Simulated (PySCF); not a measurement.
PySCF job for C5H9NO, SMILES C1CCN(C1=O)C, PBE/def2-TZVP. The structure is a stationary point at B3LYP-D3(BJ)/def2-SVP. The values are those of a single conformer.

```python
import numpy as np
from pyscf import gto, scf, dft, lo
from pyscf.data import radii

mol = gto.M(
    atom='''
    C     2.11616579   -0.11648633    0.06989837
    N     0.70300495    0.11565914   -0.07865970
    C     0.15610220    0.99464596   -1.09473802
    C    -1.32982469    1.10672332   -0.70323482
    C    -1.60810826   -0.20523803    0.03924504
    C    -0.24390687   -0.62654134    0.58596804
    O    -0.01783114   -1.47515978    1.42511842
    H     2.64945287    0.81500575    0.32747490
    H     2.55997589   -0.52142838   -0.85826195
    H     2.25255137   -0.84770579    0.87835470
    H     0.28530308    0.56020106   -2.10706251
    H     0.67156725    1.96999709   -1.09248992
    H    -1.46474735    1.95999516   -0.02025131
    H    -1.97929108    1.27126877   -1.57438980
    H    -2.34240620   -0.12968527    0.85278418
    H    -1.95336058   -1.00460546   -0.63931926
    ''',
    basis='def2-TZVP',
    charge=0,
    spin=0,
    max_memory=1600,
    verbose=4,
)
mf = dft.RKS(mol, xc='pbe').density_fit(auxbasis='def2-universal-jkfit')
mf.grids.level = 3
mf.conv_tol = 1e-10
mf.max_cycle = 100
mf.kernel()
mf.analyze()

# [left out here: the lines that compute and print the populations, bond orders and multipoles]
```

Output:

```
PySCF version 2.14.0

[INPUT] verbose = 4
[INPUT] num. atoms = 16
[INPUT] num. electrons = 54
[INPUT] charge = 0
[INPUT] spin (= nelec alpha-beta = 2S) = 0
[INPUT] symmetry False subgroup None
[INPUT] Mole.unit = angstrom
[INPUT] Symbol           X                Y                Z      unit          X                Y                Z       unit  Magmom
[INPUT]  1 C      2.116165790000  -0.116486330000   0.069898370000 AA    3.998973777274  -0.220127260956   0.132088775854 Bohr   0.0
[INPUT]  2 N      0.703004950000   0.115659140000  -0.078659700000 AA    1.328486819714   0.218564098403  -0.148645290040 Bohr   0.0
[INPUT]  3 C      0.156102200000   0.994645960000  -1.094738020000 AA    0.294990405442   1.879608455305  -2.068755035949 Bohr   0.0
[INPUT]  4 C     -1.329824690000   1.106723320000  -0.703234820000 AA   -2.513004457785   2.091403970469  -1.328921211058 Bohr   0.0
[INPUT]  5 C     -1.608108260000  -0.205238030000   0.039245040000 AA   -3.038884190051  -0.387843667045   0.074162377348 Bohr   0.0
[INPUT]  6 C     -0.243906870000  -0.626541340000   0.585968040000 AA   -0.460917184200  -1.183991538318   1.107319113348 Bohr   0.0
[INPUT]  7 O     -0.017831140000  -1.475159780000   1.425118420000 AA   -0.033695971089  -2.787647974174   2.693083508873 Bohr   0.0
[INPUT]  8 H      2.649452870000   0.815005750000   0.327474900000 AA    5.006740304243   1.540137657446   0.618837873669 Bohr   0.0
[INPUT]  9 H      2.559975890000  -0.521428380000  -0.858261950000 AA    4.837653317590  -0.985356831776  -1.621880028635 Bohr   0.0
[INPUT] 10 H      2.252551370000  -0.847705790000   0.878354700000 AA    4.256705170814  -1.601931777308   1.659849823225 Bohr   0.0
[INPUT] 11 H      0.285303080000   0.560201060000  -2.107062510000 AA    0.539144683695   1.058626578091  -3.981771071239 Bohr   0.0
[INPUT] 12 H      0.671567250000   1.969997090000  -1.092489920000 AA    1.269078176727   3.722754966290  -2.064506742648 Bohr   0.0
[INPUT] 13 H     -1.464747350000   1.959995160000  -0.020251310000 AA   -2.767971333182   3.703854057873  -0.038269429564 Bohr   0.0
[INPUT] 14 H     -1.979291080000   1.271268770000  -1.574389800000 AA   -3.740318061995   2.402349806013  -2.975165535309 Bohr   0.0
[INPUT] 15 H     -2.342406200000  -0.129685270000   0.852784180000 AA   -4.426506190483  -0.245069642690   1.611528543562 Bohr   0.0
[INPUT] 16 H     -1.953360580000  -1.004605460000  -0.639319260000 AA   -3.691316518722  -1.898429182643  -1.208138307560 Bohr   0.0

nuclear repulsion = 315.161428699184
number of shells = 113
number of NR pGTOs = 394
number of NR cGTOs = 271
basis = def2-TZVP
ecp = {}


[settings echo left out]
init E= -326.283215025991
  HOMO = -0.275188751146217  LUMO = -0.0725331868422074  gap/eV = 5.51454
cycle= 1 E= -325.471049797373  delta_E= 0.812  |g|= 0.969  |ddm|= 2.99
  HOMO = 0.00323378881015201  LUMO = 0.0105473556673978  gap/eV = 0.19901
cycle= 2 E= -324.013374841102  delta_E= 1.46  |g|= 2.65  |ddm|= 13.7
  HOMO = -0.184144869595805  LUMO = 0.00305013549628213  gap/eV = 5.09384
cycle= 3 E= -325.606815613389  delta_E= -1.59  |g|= 0.473  |ddm|= 13.3
  HOMO = -0.212202820858276  LUMO = -0.0162263617727413  gap/eV = 5.33279
cycle= 4 E= -325.651077453721  delta_E= -0.0443  |g|= 0.225  |ddm|= 0.551
  HOMO = -0.200256462731478  LUMO = -0.00990278061192044  gap/eV = 5.17979
cycle= 5 E= -325.660884123407  delta_E= -0.00981  |g|= 0.0901  |ddm|= 0.219
  HOMO = -0.201740332496069  LUMO = -0.00884431226775736  gap/eV = 5.24897
cycle= 6 E= -325.662421146815  delta_E= -0.00154  |g|= 0.0233  |ddm|= 0.0767
  HOMO = -0.202463266287932  LUMO = -0.009265831375793  gap/eV = 5.25717
cycle= 7 E= -325.662539053425  delta_E= -0.000118  |g|= 0.00565  |ddm|= 0.0246
  HOMO = -0.202578134248662  LUMO = -0.00921784138719954  gap/eV = 5.26160
cycle= 8 E= -325.662545380357  delta_E= -6.33e-06  |g|= 0.00202  |ddm|= 0.00546
  HOMO = -0.202708236172695  LUMO = -0.00929721443974775  gap/eV = 5.26298
cycle= 9 E= -325.662546324452  delta_E= -9.44e-07  |g|= 0.000284  |ddm|= 0.00244
  HOMO = -0.202699748649479  LUMO = -0.0092784408472149  gap/eV = 5.26326
cycle= 10 E= -325.662546337277  delta_E= -1.28e-08  |g|= 0.000139  |ddm|= 0.000316
  HOMO = -0.202717719076958  LUMO = -0.00929792914646567  gap/eV = 5.26322
cycle= 11 E= -325.66254634118  delta_E= -3.9e-09  |g|= 5.39e-05  |ddm|= 0.000244
  HOMO = -0.202711013507993  LUMO = -0.00929094736467215  gap/eV = 5.26323
cycle= 12 E= -325.662546341898  delta_E= -7.18e-10  |g|= 6.38e-06  |ddm|= 9.21e-05
  HOMO = -0.202711061479212  LUMO = -0.00929093980317211  gap/eV = 5.26323
cycle= 13 E= -325.662546341894  delta_E= 3.64e-12  |g|= 6.99e-06  |ddm|= 1.15e-05
  HOMO = -0.202711099425741  LUMO = -0.00929123149372059  gap/eV = 5.26322
Extra cycle  E= -325.662546341846  delta_E= 4.79e-11  |g|= 1.6e-05  |ddm|= 1.84e-05
converged SCF energy = -325.662546341846
**** SCF Summaries ****
Total Energy =                        -325.662546341846451
Nuclear Repulsion Energy =             315.161428699184057
[...]
pop of  4 C 4s            0.00123
pop of  4 C 5s            0.00008
pop of  4 C 2px           1.07437
pop of  4 C 2py           1.03940
pop of  4 C 2pz           1.09886
pop of  4 C 3px           0.00301
pop of  4 C 3py           0.00323
pop of  4 C 3pz           0.00285
pop of  4 C 4px           0.00075
pop of  4 C 4py           0.00052
pop of  4 C 4pz           0.00057
pop of  4 C 3dxy          0.00055
pop of  4 C 3dyz          0.00144
pop of  4 C 3dz^2         0.00055
pop of  4 C 3dxz          0.00088
pop of  4 C 3dx2-y2       0.00107
pop of  4 C 4dxy          0.00023
pop of  4 C 4dyz          0.00039
pop of  4 C 4dz^2         0.00019
pop of  4 C 4dxz          0.00036
pop of  4 C 4dx2-y2       0.00029
pop of  4 C 4f-3          0.00012
pop of  4 C 4f-2          0.00034
pop of  4 C 4f-1          0.00004
pop of  4 C 4f+0          0.00009
pop of  4 C 4f+1          0.00029
pop of  4 C 4f+2          0.00101
pop of  4 C 4f+3          0.00009
pop of  5 C 1s            1.99986
pop of  5 C 2s            0.90378
pop of  5 C 3s            0.00866
pop of  5 C 4s            0.00076
pop of  5 C 5s            0.00020
pop of  5 C 2px           0.95156
pop of  5 C 2py           0.86250
pop of  5 C 2pz           0.86677
pop of  5 C 3px           0.00610
pop of  5 C 3py           0.00856
pop of  5 C 3pz           0.00811
pop of  5 C 4px           0.00065
pop of  5 C 4py           0.00077
pop of  5 C 4pz           0.00063
pop of  5 C 3dxy          0.00287
pop of  5 C 3dyz          0.00178
pop of  5 C 3dz^2         0.00479
pop of  5 C 3dxz          0.00313
pop of  5 C 3dx2-y2       0.00245
pop of  5 C 4dxy          0.00039
pop of  5 C 4dyz          0.00030
pop of  5 C 4dz^2         0.00032
pop of  5 C 4dxz          0.00036
pop of  5 C 4dx2-y2       0.00052
pop of  5 C 4f-3          0.00022
pop of  5 C 4f-2          0.00084
pop of  5 C 4f-1          0.00103
pop of  5 C 4f+0          0.00045
pop of  5 C 4f+1          0.00005
pop of  5 C 4f+2          0.00088
pop of  5 C 4f+3          0.00011
pop of  6 O 1s            1.99993
pop of  6 O 2s            1.68677
pop of  6 O 3s            0.00994
pop of  6 O 4s            0.00051
pop of  6 O 5s            0.00006
pop of  6 O 2px           1.79922
pop of  6 O 2py           1.47822
pop of  6 O 2pz           1.47393
pop of  6 O 3px           0.00659
pop of  6 O 3py           0.00211
pop of  6 O 3pz           0.00211
pop of  6 O 4px           0.00018
pop of  6 O 4py           0.00017
pop of  6 O 4pz           0.00015
pop of  6 O 3dxy          0.00154
pop of  6 O 3dyz          0.00615
pop of  6 O 3dz^2         0.00256
pop of  6 O 3dxz          0.00151
pop of  6 O 3dx2-y2       0.00213
pop of  6 O 4dxy          0.00009
pop of  6 O 4dyz          0.00047
pop of  6 O 4dz^2         0.00009
pop of  6 O 4dxz          0.00009
pop of  6 O 4dx2-y2       0.00011
pop of  6 O 4f-3          0.00008
pop of  6 O 4f-2          0.00014
pop of  6 O 4f-1          0.00030
pop of  6 O 4f+0          0.00009
pop of  6 O 4f+1          0.00005
pop of  6 O 4f+2          0.00029
pop of  6 O 4f+3          0.00008
pop of  7 H 1s            0.87584
pop of  7 H 2s            0.00389
pop of  7 H 3s            0.00259
pop of  7 H 2px           0.00027
pop of  7 H 2py           0.00049
pop of  7 H 2pz           0.00010
pop of  8 H 1s            0.87961
pop of  8 H 2s            0.00400
pop of  8 H 3s            0.00261
pop of  8 H 2px           0.00023
pop of  8 H 2py           0.00015
pop of  8 H 2pz           0.00050
pop of  9 H 1s            0.84028
pop of  9 H 2s            0.00594
pop of  9 H 3s            0.00325
pop of  9 H 2px           0.00021
pop of  9 H 2py           0.00035
pop of  9 H 2pz           0.00039
pop of  10 H 1s           0.89483
pop of  10 H 2s           0.00392
pop of  10 H 3s           0.00269
pop of  10 H 2px          0.00016
pop of  10 H 2py          0.00029
pop of  10 H 2pz          0.00056
pop of  11 H 1s           0.88084
pop of  11 H 2s           0.00387
pop of  11 H 3s           0.00269
pop of  11 H 2px          0.00033
pop of  11 H 2py          0.00054
pop of  11 H 2pz          0.00006
pop of  12 H 1s           0.87791
pop of  12 H 2s           0.00384
pop of  12 H 3s           0.00248
pop of  12 H 2px          0.00010
pop of  12 H 2py          0.00040
pop of  12 H 2pz          0.00027
pop of  13 H 1s           0.87569
pop of  13 H 2s           0.00384
pop of  13 H 3s           0.00247
pop of  13 H 2px          0.00031
pop of  13 H 2py          0.00011
pop of  13 H 2pz          0.00036
pop of  14 H 1s           0.85891
pop of  14 H 2s           0.00475
pop of  14 H 3s           0.00266
pop of  14 H 2px          0.00030
pop of  14 H 2py          0.00007
pop of  14 H 2pz          0.00035
pop of  15 H 1s           0.86378
pop of  15 H 2s           0.00423
pop of  15 H 3s           0.00253
pop of  15 H 2px          0.00020
pop of  15 H 2py          0.00038
pop of  15 H 2pz          0.00024
 [note: PySCF takes these on meta-Lowdin orbitals]
 ** Mulliken atomic charges  **
charge of    0C =     -0.26208
charge of    1N =     -0.11411
charge of    2C =     -0.11937
charge of    3C =     -0.21116
charge of    4C =     -0.26059
charge of    5C =      0.36061
charge of    6O =     -0.47564
charge of    7H =      0.11682
charge of    8H =      0.11290
charge of    9H =      0.14958
charge of   10H =      0.09754
charge of   11H =      0.11168
charge of   12H =      0.11501
charge of   13H =      0.11721
charge of   14H =      0.13296
charge of   15H =      0.12864
Dipole moment(X, Y, Z, Debye):  0.11075,  2.63144, -2.71720
Mulliken charges [-0.3122  0.0034 -0.1473 -0.1991 -0.1458  0.0847 -0.3144  0.1222  0.1167
  0.1612  0.0912  0.1096  0.1003  0.1095  0.1147  0.1051] spin [0. 0. 0. 0. 0. 0. 0. 0. 0. 0. 0. 0. 0. 0. 0. 0.]
lowdin charges [-0.3029  0.1869 -0.2571 -0.2499 -0.2201 -0.4515  0.0868  0.1188  0.1179
  0.1366  0.1276  0.131   0.1416  0.1357  0.1467  0.1519] spin [0. 0. 0. 0. 0. 0. 0. 0. 0. 0. 0. 0. 0. 0. 0. 0.]
meta_lowdin charges [-0.2621 -0.1141 -0.1194 -0.2112 -0.2606  0.3606 -0.4756  0.1168  0.1129
  0.1496  0.0975  0.1117  0.115   0.1172  0.133   0.1286] spin [0. 0. 0. 0. 0. 0. 0. 0. 0. 0. 0. 0. 0. 0. 0. 0.]
IAO charges [-0.3346 -0.1593 -0.164  -0.27   -0.3233  0.3882 -0.4828  0.145   0.1407
  0.1797  0.1255  0.1405  0.1448  0.1467  0.164   0.1588] spin [0. 0. 0. 0. 0. 0. 0. 0. 0. 0. 0. 0. 0. 0. 0. 0.]
bond order C1-N2: Mayer 0.961, Wiberg (Lowdin) 1.291
bond order C1-C3: Mayer 0.012, Wiberg (Lowdin) 0.146
bond order N2-C3: Mayer 0.977, Wiberg (Lowdin) 1.213
bond order N2-C4: Mayer 0.004, Wiberg (Lowdin) 0.135
bond order C3-C4: Mayer 1.031, Wiberg (Lowdin) 1.188
bond order N2-C5: Mayer -0.046, Wiberg (Lowdin) 0.162
bond order C3-C5: Mayer -0.008, Wiberg (Lowdin) 0.161
bond order C4-C5: Mayer 1.029, Wiberg (Lowdin) 1.201
bond order C1-C6: Mayer 0.010, Wiberg (Lowdin) 0.178
bond order N2-C6: Mayer 1.194, Wiberg (Lowdin) 1.459
bond order C3-C6: Mayer 0.025, Wiberg (Lowdin) 0.193
bond order C4-C6: Mayer 0.012, Wiberg (Lowdin) 0.160
bond order C5-C6: Mayer 0.982, Wiberg (Lowdin) 1.123
bond order N2-O7: Mayer 0.047, Wiberg (Lowdin) 0.213
bond order C5-O7: Mayer -0.031, Wiberg (Lowdin) 0.153
bond order C6-O7: Mayer 2.092, Wiberg (Lowdin) 2.607
bond order C1-H8: Mayer 0.960, Wiberg (Lowdin) 0.916
bond order C1-H9: Mayer 0.956, Wiberg (Lowdin) 0.914
bond order C1-H10: Mayer 0.949, Wiberg (Lowdin) 0.894
bond order C3-H11: Mayer 0.931, Wiberg (Lowdin) 0.863
bond order C3-H12: Mayer 0.952, Wiberg (Lowdin) 0.866
bond order C4-H13: Mayer 0.942, Wiberg (Lowdin) 0.849
bond order C4-H14: Mayer 0.952, Wiberg (Lowdin) 0.859
bond order C5-H15: Mayer 0.946, Wiberg (Lowdin) 0.847
bond order C5-H16: Mayer 0.926, Wiberg (Lowdin) 0.831
dipole / D [ 0.1107  2.6314 -2.7172] traceless quadrupole (Buckingham) / D A [[ 7.2629 -0.1413  0.2659]
 [-0.1413 -3.7914  6.0364]
 [ 0.2659  6.0364 -3.4715]]
ESP charges [-0.5532  0.1287 -0.1554 -0.1241 -0.2815  0.4635 -0.5416  0.1596  0.1595
  0.1985  0.0792  0.0863  0.0725  0.0794  0.1139  0.1148]
```

Self-consistency was reached.

Cost: very roughly 50 core-seconds.
